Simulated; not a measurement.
Species: La II. Configuration: [Xe] 5d2. All-electron calculation, non-relativistic Kohn-Sham, LDA (Slater exchange, Perdew-Wang correlation), spin-polarised, spherical densities, point nucleus; open shells are filled with parallel spins first (spin-orbit coupling, left out, can overturn this in heavy ions); relativity is left out, which matters for an element this heavy. Program: a radial shooting solver on a logarithmic mesh with Libxc functionals.

Normalised radial functions P(r) = r R(r), r in bohr:

| r | 5s down | 4f down | 5d up |
|---|---|---|---|
| 0.001365 | 0.0319 | 0.0000 | 0.0000 |
| 0.001835 | 0.0418 | 0.0000 | 0.0000 |
| 0.002467 | 0.0541 | 0.0000 | 0.0000 |
| 0.003317 | 0.0691 | 0.0000 | 0.0000 |
| 0.00446 | 0.0867 | 0.0000 | 0.0001 |
| 0.005997 | 0.1059 | 0.0000 | 0.0002 |
| 0.008062 | 0.1245 | 0.0000 | 0.0004 |
| 0.01084 | 0.1384 | 0.0000 | 0.0008 |
| 0.01446 | 0.1408 | 0.0000 | 0.0018 |
| 0.01944 | 0.1229 | 0.0001 | 0.0040 |
| 0.02613 | 0.0742 | 0.0004 | 0.0087 |
| 0.03513 | -0.0097 | 0.0013 | 0.0179 |
| 0.04724 | -0.1179 | 0.0036 | 0.0350 |
| 0.06351 | -0.2117 | 0.0096 | 0.0637 |
| 0.08539 | -0.2246 | 0.0244 | 0.1056 |
| 0.1148 | -0.0979 | 0.0574 | 0.1536 |
| 0.1543 | 0.1437 | 0.1241 | 0.1848 |
| 0.2059 | 0.3305 | 0.2388 | 0.1627 |
| 0.2768 | 0.2505 | 0.4179 | 0.0551 |
| 0.3721 | -0.1364 | 0.6413 | -0.1205 |
| 0.5003 | -0.4862 | 0.8486 | -0.2676 |
| 0.6726 | -0.3513 | 0.9560 | -0.2576 |
| 0.9043 | 0.2597 | 0.9157 | -0.0443 |
| 1.216 | 0.8228 | 0.7490 | 0.2782 |
| 1.635 | 0.9002 | 0.5234 | 0.5466 |
| 2.198 | 0.5792 | 0.3102 | 0.6453 |
| 2.931 | 0.2392 | 0.1575 | 0.5719 |
| 3.941 | 0.0578 | 0.0642 | 0.3910 |
| 5.299 | 0.0074 | 0.0201 | 0.1984 |
| 7.124 | 0.0004 | 0.0043 | 0.0685 |
| 9.578 | 0.0000 | 0.0005 | 0.0143 |

5s down: eigenvalue -39.084 eV, 4 radial nodes at r = 0.0341, 0.131, 0.340, 0.809 bohr, <r> = 1.62 bohr, 90 % of the charge inside 2.34 bohr. 4f down (empty): eigenvalue -11.214 eV, 0 radial nodes, <r> = 1.08 bohr, 90 % of the charge inside 1.85 bohr. 5d up: eigenvalue -7.995 eV, 2 radial nodes at r = 0.306, 0.945 bohr, <r> = 2.80 bohr, 90 % of the charge inside 4.33 bohr.

Time and hardware: the calculation behind this took 0.26 s on one thread (processor not recorded).
